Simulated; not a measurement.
Species: Cf85+. Configuration: [Ne] 3s2 3p1. Method: scalar-relativistic Kohn-Sham, LB94 model potential, spin-polarised, spherical densities, finite nucleus; open shells are filled with parallel spins first (spin-orbit coupling, left out, can overturn this in heavy ions); Fermi nuclear charge, rms radius 5.84 fm (estimated from 0.836 A^(1/3) + 0.57 fm); computed with a radial shooting solver on a logarithmic mesh with Libxc functionals.

Normalised radial functions P(r) = r R(r), r in bohr:

r	3s down
0.0005693	0.5240
0.0006368	0.5627
0.0007065	0.6005
0.000784	0.6401
0.0008769	0.6847
0.000973	0.7279
0.00108	0.7726
0.001208	0.8223
0.00134	0.8695
0.001487	0.9176
0.00165	0.9660
0.001845	1.0179
0.002048	1.0653
0.002272	1.1111
0.002541	1.1576
0.00282	1.1969
0.003129	1.2313
0.0035	1.2610
0.003883	1.2799
0.004309	1.2886
0.004819	1.2840
0.005348	1.2643
0.005934	1.2272
0.006637	1.1649
0.007364	1.0835
0.008171	0.9771
0.00914	0.8321
0.01014	0.6676
0.01125	0.4738
0.01259	0.2330
0.01397	-0.0183
0.0155	-0.2918
0.0172	-0.5811
0.01923	-0.8998
0.02134	-1.1893
0.02368	-1.4571
0.02649	-1.7007
0.02939	-1.8640
0.03261	-1.9454
0.03648	-1.9188
0.04047	-1.7702
0.04491	-1.4917
0.05023	-1.0450
0.05574	-0.5054
0.06185	0.1292
0.06917	0.8739
0.07676	1.5677
0.08517	2.2030
0.09526	2.7541
0.1057	3.0891
0.1173	3.2214
0.1312	3.1304
0.1456	2.8526
0.1615	2.4371
0.1792	1.9472
0.2005	1.4122
0.2224	0.9680
0.2468	0.6108
0.2761	0.3361
0.3063	0.1741
0.3399	0.0809
0.3802	0.0309
0.4218	0.0110

3s down: eigenvalue -13969.8 eV, 2 radial nodes at r = 0.0139, 0.0606 bohr, <r> = 0.126 bohr, 90 % of the charge inside 0.183 bohr.

The run behind this took 0.16 s (wall time) on one thread (processor not recorded).
